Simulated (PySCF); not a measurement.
**19F chemical shifts**

PySCF 2.14.0 with density-fitted response routines calculation with GFN2-xTB structure and shieldings: GIAO PBE0/pcSseg-1; rapidly exchanging positions averaged, gas phase, no relativistic terms, a single conformation.

Shieldings were converted by a linear fit to measured shifts: 19F (scatter 6.0 ppm rms, 7.0 ppm with the 5 outliers that the fit left out vs CFCl3, solution or neat liquid, with a term for F on sp3 carbon). Occasional misses reach two or three times the rms, and more in compound classes unlike the fitted ones.

**Question.** Give the 19F shifts of `CC[C@@H]1C=C(C#N)[C@H]1F`.

**Answer.** 
| compound | environment | δ (ppm) |
| --- | --- | --- |
| CC[C@@H]1C=C(C#N)[C@H]1F | fluorine on an sp3 carbon | -170.6 |

**Question.** Order these by 19F shift, lowest first.
A. FCCCc1ncon1
B. C=CCC1=C(F)C(=O)[SiH2]C1
C. O=C1CC[C@@H](F)C1
D. Cc1cc(C(=O)F)ccc1Cl
E. C#C[P@@](=O)(O)CC(F)(F)F

**Answer.** A (-209.1 ppm, fluorine on an sp3 carbon), C (-176.8 ppm, fluorine on an sp3 carbon), B (-130.9 ppm, vinylic fluorine), E (-56.7 ppm, fluorine of a CF3 group), D (8.4 ppm, fluorine bonded to C).

Run times: 6 timed runs behind this (PBE0/pcSseg-1 NMR shielding; inputs of 14 to 19 atoms) took 18 to 47 s of wall time each (median 34 s), on one thread of various AMD EPYC, Arm Neoverse and Intel Xeon processors. The hosts were shared, so the times are rough.
